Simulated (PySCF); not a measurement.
The PySCF input:
```python
from pyscf import gto, scf, tdscf

mol = gto.M(
    atom='''
C    -0.08006124   -0.81117984   -0.86736060
S    -0.01910505   -0.02765062    0.83476936
C    -0.01840078    0.66796604   -0.83271756
H     0.96693948   -1.19518896   -1.04221518
H     0.86871850    1.27326695   -1.08423864
H    -0.93920506    1.22361479   -1.02938693
''',
    basis='6-31g*',
    charge=-1,
    verbose=3,
)

mf = scf.RHF(mol)
mf.kernel()
td = mf.TDA()
td.nstates = 5
td.kernel()
td.analyze()
```

Task: Give the excitation energies found at the level HF/6-31G*, TDA in PySCF.

Result: 4.76, 6.06, 7.06, 7.37, 8.03 eV (singlets). All five lie above the anion's electron detachment threshold as estimated from its HOMO energy, and the basis has no diffuse functions, so these values depend strongly on the basis and aren't converged excitation energies.

Task: What is the computed number of basis functions (HF/6-31G*, TDA)?

Result: 52

Task: Give the HOMO energy at the level HF/6-31G*, TDA.

Result: -1.43 eV

Task: Give the HOMO-LUMO gap at the level HF/6-31G*, TDA.

Result: 12.16 eV. The empty level is held up by the small basis: diffuse functions would lower it and shrink the gap.
